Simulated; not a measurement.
`[CH3][GeH]([SH])[Cl]` + H–F → `[CH3][GeH]([F])[Cl]` + H₂S at 700 K and 1 bar (ligand exchange at a Ge–S bond).

Calculated with an electronic-structure code (gas phase, PBE0-D4/def2-TZVP geometries, no zero-point term in ΔE). CCSD(T)/CBS is the MP2 limit (def2-TZVPP, def2-QZVPP) plus CCSD(T) − MP2 in def2-TZVPP, frozen cores. This one scheme is used for every species. For Ge outer-core shells are correlated without core-valence functions, which leaves a few kJ/mol of doubt a bond. Scalar relativity is left out up to krypton. One conformer a species, not always the lowest.

| species | CCSD(T)/CBS energy (Eh) | H − E (kJ/mol) | S (J/(mol·K)) |
| --- | --- | --- | --- |
| `[CH3][GeH]([SH])[Cl]` | -2974.80654 | 220.3 | 467.7 |
| H–F | -100.39570 | 45.2 | 198.5 |
| `[CH3][GeH]([F])[Cl]` | -2676.23424 | 192.1 | 431.2 |
| H₂S | -398.97279 | 64.8 | 236.9 |

H − E and S are ideal-gas, rigid-rotor, harmonic terms from PBE0-D4/def2-TZVP, for one conformer and one mirror image of each species. 1 Eh = 2625.50 kJ/mol, R = 8.31446 J/(mol·K).

Q: By hand: ΔE, ΔH, ΔS and ΔG.

A: ΔE = (-2676.23424) + (-398.97279) − (-2974.80654) − (-100.39570) = -0.00479 Eh = -12.6 kJ/mol. Δ(H − E) = 192.1 + 64.8 − 220.3 − 45.2 = -8.6, so ΔH = -21.2 kJ/mol. ΔS = 431.2 + 236.9 − 467.7 − 198.5 = 1.9 J/(mol·K). ΔG = -21.2 − 700 × (1.9)/1000 = -22.5 kJ/mol.

Q: By hand: the equilibrium constant, and the temperature at which ΔG would vanish if ΔH and ΔS stayed fixed.

A: log₁₀ K = −ΔG/(RT ln 10) = 1.7. ΔH and −TΔS have one sign here, so there is no such temperature.

The number of gas molecules stays the same, so ΔS is small and ΔH decides. A doubt of 5 kJ/mol in ΔE shifts log₁₀ K by 0.4 here. Other conformers and mirror images would add mixing entropy, several J/(mol·K) or more a flexible species. These are equilibria of isolated gas molecules and say nothing of rates. Largest T1 diagnostic: 0.011 (customary marks: 0.02 for closed shells, 0.045 for open ones).

ΔS is within the doubt of such terms, so its sign, and with it that verdict, could turn.

Wall-clock times of runs on species here (2 to 9 atoms): PBE0-D4/def2-TZVPP single point (4 runs), 0.15 to 4.9 s each on 2 to 4 threads; CCSD(T)/def2-QZVPP single point (2 runs), 0.75 to 8 s each on 2 threads; PBE0-D4/def2-TZVP relaxation (4 runs), 0.6 to 19 s each on 2 to 4 threads, plus one NVIDIA H100 GPU for one of the runs; PBE0-D4/def2-TZVP vibrational analysis (4 runs), 1.2 to 97 s each on 2 to 4 threads, plus one NVIDIA H100 GPU for one of the runs. The processor was AMD EPYC 7R13 (where recorded). Some hosts and some GPUs were shared, so the times are rough. The program was a development build.
